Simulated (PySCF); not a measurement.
Computed magnetic data of one metal complex (SC-NEVPT2 in the d shell, PySCF, with spin-orbit coupling):

```
T / K  χT / cm³ K mol⁻¹  μeff / μB
    2             0.876       2.65
    5             0.876       2.65
   10             0.877       2.65
   20             0.878       2.65
   30             0.878       2.65
   50             0.880       2.65
   75             0.882       2.66
  100             0.884       2.66
  150             0.888       2.67
  200             0.892       2.67
  250             0.896       2.68
  300             0.900       2.68
```

Powder magnetisation at 2 K: 0.39 μB at 0.5 T, 0.74 μB at 1 T, 1.26 μB at 2 T, 1.56 μB at 3 T, 1.79 μB at 5 T, 1.85 μB at 7 T.

Question: Which of these complexes, all computed at model or optimised geometries, gave the data?
A. MoBr4 (d2, tetrahedral)
B. NiI2 (d8, linear)
C. [Ni(H2O)6]2+ (d8, octahedral)
D. [Ti(NCH)6]2+ (d2, octahedral)

Answer: A. MoBr4 (d2, tetrahedral) has NEVPT2: 2S+1 = 3, 2.68 μB at 300 K, 2.65 μB at 10 K, 1.85 μB at 7 T. The others: NiI2 (d8, linear) has NEVPT2: 2S+1 = 3, 5.02 μB at 300 K, 1.61 μB at 10 K, 0.40 μB at 7 T; [Ti(NCH)6]2+ (d2, octahedral) has NEVPT2: 2S+1 = 3, 2.98 μB at 300 K, 1.11 μB at 10 K, 0.46 μB at 7 T; [Ni(H2O)6]2+ (d8, octahedral) has NEVPT2: 2S+1 = 3, 3.29 μB at 300 K, 3.21 μB at 10 K, 2.26 μB at 7 T.

The d shell alone is too small an active space for MoBr4 (an active orbital has only 0.64 squared overlap with the free ion's shell): its levels, fitted parameters, g values and moments show what this model gives and aren't sound predictions.

Time and hardware: 4 timed runs behind this (inputs of 3 to 19 atoms) took 7.7 to 57 s of wall time each, on one thread of Arm Neoverse V1 or Arm Neoverse V2. The hosts were shared with other jobs, which can slow a run.
